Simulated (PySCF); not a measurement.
Ligands exchanged one at a time, In N(CH3)2-SH. Gas-phase values, no solvent. One relaxed conformer stands for each flexible species; it need not be the lowest. Strings in code marks are SMILES.

The HOMO from two functionals at the same geometries (PBE0-D3(BJ)/def2-SVP), both in PySCF: PBE-D3(BJ)/def2-TZVP and ωB97X-D3(BJ)/def2-TZVP. 

```json
[
 {"species": "0 of 3 N(CH3)2 replaced by SH (`C[N](C)[In]([N](C)C)[N](C)C`)", "PBE-D3(BJ)/def2-TZVP (eV)": "-4.39", "ωB97X-D3(BJ)/def2-TZVP (eV)": "-8.03"},
 {"species": "1 of 3 N(CH3)2 replaced by SH (`C[N](C)[In]([SH])[N](C)C`)", "PBE-D3(BJ)/def2-TZVP (eV)": "-4.58", "ωB97X-D3(BJ)/def2-TZVP (eV)": "-8.21"},
 {"species": "2 of 3 N(CH3)2 replaced by SH (`C[N](C)[In]([SH])[SH]`)", "PBE-D3(BJ)/def2-TZVP (eV)": "-5.00", "ωB97X-D3(BJ)/def2-TZVP (eV)": "-8.63"},
 {"species": "3 of 3 N(CH3)2 replaced by SH", "PBE-D3(BJ)/def2-TZVP (eV)": "-6.38", "ωB97X-D3(BJ)/def2-TZVP (eV)": "-10.02"}
]
```

Over these rows, drawn at random from the members with no instability flagged (it was tested for open shells, ions and some series alone), PBE minus ωB97X-D3(BJ): mean +3.63 eV, from +3.63 eV to +3.64 eV.
